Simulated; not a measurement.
Total energies of AlH2(NMe2) (C₂H₈AlN) from the program at PBE0-D4/def2-TZVPD, gas phase (1 Eh = 27.2114 eV = 2625.5 kJ/mol). The reference geometry is relaxed at PBE0-D4/def2-SVP.

Cartesian coordinates in Å:
```
Al 0.085 1.749 -0.635
H -1.164 2.290 -1.452
H 1.407 2.573 -0.327
N 0.003 0.073 -0.026
C 1.061 -0.555 0.727
C -1.128 -0.798 -0.233
H 0.720 -0.873 1.732
H 1.908 0.135 0.866
H 1.447 -1.461 0.219
H -1.917 -0.289 -0.808
H -0.847 -1.714 -0.790
H -1.574 -1.130 0.726
```

```json
{"state": "charge 0 singlet", "geometry": "reference", "energy (Eh)": "-377.99228"}
{"state": "charge -1 doublet", "geometry": "reference", "energy (Eh)": "-377.97288"}
{"state": "free Al atom (doublet)", "geometry": "–", "energy (Eh)": "-242.24900"}
{"state": "free H atom (doublet)", "geometry": "–", "energy (Eh)": "-0.50104"}
{"state": "free N atom (quartet)", "geometry": "–", "energy (Eh)": "-54.54388"}
{"state": "free C atom (triplet)", "geometry": "–", "energy (Eh)": "-37.80543"}
```

(1) Work out the vertical electron affinity, to the doublet.

(2) What is the binding energy per atom against free atoms?

(1) E(charge 0 singlet) − E(charge -1 doublet) = -377.99228 − (-377.97288) = -0.01940 Eh = -0.53 eV; negative, so the extra electron isn't bound.

(2) Atoms: 1 × (-242.24900) + 8 × (-0.50104) + 1 × (-54.54388) + 2 × (-37.80543) = -376.41206 Eh. Binding: -376.41206 − (-377.99228) = 1.58022 Eh = 43.00 eV, or 3.58 eV for each of 12 atoms (no zero-point energy, no counterpoise term).

At PBE0-D4/def2-TZVPD the highest occupied level of the charge -1 doublet lies above zero (up to 2.08 eV). By energy differences it is unbound by 0.53 eV (vertical, against the charge 0 singlet, at PBE0-D4/def2-TZVPD) and held by the finite basis.

Cost: of two timed runs behind this (PBE0-D4/def2-TZVPD single point; inputs of 12 atoms), the shorter took 2.6 s of wall time and the longer 7.5 s, on 4 threads of Arm Neoverse V1. Launch command: `dft run in.yaml --threads 4 --pin off --events-out ev --progress --plain --max-ram 3916MiB`. The hosts were shared, and the program was a development build.
